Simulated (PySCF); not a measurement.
## PSbSbSb tetrahedron: computed shieldings and shifts

PSbSbSb tetrahedron, PSb3, point group C3v.

Geometry (Å), atoms numbered from 1 in this order:
```xyz
4

P    -1.2898    0.2995   -0.6210
Sb   -0.2860   -1.0638    1.2945
Sb    0.7013    1.4448    0.5021
Sb    0.9578   -0.7710   -1.2061
```

GIAO calculations in PySCF 2.14 on the PBE0-D3(BJ)/def2-SVP structure: isolated species, scalar relativity only through the core potential, equivalent atoms averaged; basis pcSseg-1 (def2-TZVP on Sb).

Q: Give the isotropic shieldings (ppm) with B3LYP, PBE0.

A: 
```json
{"atoms": "P1", "environment": "phosphorus bonded to 3 Sb", "B3LYP": "700.8", "PBE0": "743.6"}
{"atoms": "HOMO–LUMO gap (eV)", "environment": "–", "B3LYP": "4.50", "PBE0": "4.89"}
```

Q: And the chemical shifts, against references computed in the same way?

A: 
| atoms | nucleus, reference | B3LYP | PBE0 |
| --- | --- | --- | --- |
| P1 | 31P, H3PO4 | -403.3 | -433.4 |

Q: Which part of the shielding of P1 depends on the functional?

A: Diamagnetic: B3LYP 964, PBE0 962 ppm; paramagnetic: B3LYP -263, PBE0 -219 ppm. The diamagnetic part, set mainly by inner electrons, hardly moves; the paramagnetic part goes with low-lying magnetically allowed excitations and carries the spread.

Sb is described by an effective core potential, so it has no shielding of its own here; spin–orbit effects on the atoms bonded to it, which can be large, are absent, and the values of these neighbours are rough. Experimental scales use liquid or dissolved standards, which lie at an offset from isolated H3PO4.

Wall time of the runs with 4 atoms in the input: B3LYP/pcSseg-1 Sb:def2-TZVP NMR shielding, 20 s; PBE0/pcSseg-1 Sb:def2-TZVP NMR shielding, 28 s. They ran on one thread of Arm Neoverse V1. This isn't a like-for-like benchmark. The hosts were shared with other jobs, which can slow a run.
